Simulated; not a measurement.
Dispersion coefficients C6 (hartree bohr^6) between ground-configuration atoms and ions, from the Casimir-Polder integral (3/pi) of alpha_A(iw) alpha_B(iw). All-electron calculation, non-relativistic Kohn-Sham, PBE, spin-unpolarised, spherical densities, point nucleus. Program: a radial shooting solver on a logarithmic mesh with Libxc functionals. Response by self-consistent Sternheimer equations with the Hartree and adiabatic LDA kernel. For heavy and open-shell atoms this level of theory can miss by tens of per cent.

C6,Lr+,Ba,K,Tm+,Ca+,Md,Te,Tc2+
Lr+,1183,,,,,,,
Ba,2487,5659,,,,,,
K,1890,4531,3768,,,,,
Tm+,888.4,1909,1475,672.0,,,,
Ca+,750.5,1630,1264,568.4,482.6,,,
Md,2100,4707,3731,1605,1368,3926,,
Te,708.8,1370,988.4,521.6,434.2,1174,469.6,
Tc2+,198.2,354.9,246.9,145.1,117.4,309.1,142.6,49.62

Static polarisabilities (bohr^3): Lr+ ([Rn] 5f14 7s2) 96.51, Ba ([Xe] 6s2) 285.5, K ([Ar] 4s1) 284.9, Tm+ ([Xe] 4f13 6s1) 80.85, Ca+ ([Ar] 4s1) 69.71, Md ([Rn] 5f13 7s2) 224.8, Te ([Kr] 4d10 5s2 5p4) 42.15, Tc2+ ([Kr] 4d5) 9.281. The combination rule 2 Ca Cb / ((alpha_b/alpha_a) Ca + (alpha_a/alpha_b) Cb) gives 285.7 for Md-Tc2+, against 309.1 from the integral.

Timing: 8 timed runs behind this needed 0.27 to 3.9 s of wall time each (median 0.65 s), on one thread (processor not recorded).
